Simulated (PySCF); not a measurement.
Calculation: ωB97X-D3(BJ)/def2-TZVP // PBE0-D3(BJ)/def2-TZVP (PySCF 2.14.0). Gas-phase values, no solvent. Delta-SCF ions had no search for a lower state. Excitations are Tamm–Dancoff values on a coarser integration grid. The basis has no diffuse functions, so Rydberg states are missing or too high.

Reference species (SMILES): `C[SiH]1C=CC=C1` (neutral, multiplicity 1).

```
Item                                           Value
-------------------------------------------  -------
brightest of the four lowest singlets (TDA)  7.06 eV
vertical ionisation energy (Delta-SCF)       8.70 eV
S1 excitation (TDA)                          4.85 eV
HOMO–LUMO gap                                9.67 eV
```

Changed species: `CC1=CC=C[SiH2]1`.

### Question
What does the change do to the brightest of the four lowest singlets (TDA), vertical ionisation energy (Delta-SCF), S1 excitation (TDA) and HOMO–LUMO gap?

### Answer
the brightest of the four lowest singlets (TDA) falls by 2.34 eV, to 4.72 eV; the vertical ionisation energy (Delta-SCF) decreases by 0.20 eV, to 8.50 eV; the S1 excitation (TDA) drops by 0.13 eV, to 4.72 eV; the HOMO–LUMO gap falls by 0.14 eV, to 9.53 eV.
